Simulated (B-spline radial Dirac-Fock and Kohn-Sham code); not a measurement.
Md⁷⁵⁺: scattering cross sections and density moments

System: Md⁷⁵⁺, [Ar] 3d8.

Calculated with a radial atomic solver, using Dirac-Fock orbitals of the configuration average with a finite nucleus.

* Sum of ⟨r⟩: 2.353 bohr
* Sum of ⟨r²⟩: 0.3005 bohr²
* Sum of ⟨1/r⟩: 726.50 per bohr
* Langevin diamagnetic susceptibility: -0.238 × 10⁻⁶ cm³/mol
* Lamb shielding (α²/3)Σ⟨1/r⟩: 12900 ppm

Coherent scattering is the Thomson cross section weighted by f₀², without anomalous dispersion; incoherent scattering is Klein-Nishina weighted by S. The Lamb formula is the non-relativistic shielding expression. Electron correlation is left out. A dash stands where the photon energy is too low for the impulse approximation behind that column.

| hν (keV) | coherent (b) | incoherent (b) | incoherent per electron (b) |
| --- | --- | --- | --- |
| 1 | 449.5 | – | – |
| 2 | 448.7 | – | – |
| 8.0478 | 434.0 | – | – |
| 10 | 425.9 | – | – |
| 17.4793 | 383.2 | – | – |
| 30 | 294.1 | – | – |
| 50 | 179.5 | – | – |
| 100 | 71.69 | 6.986 | 0.269 |
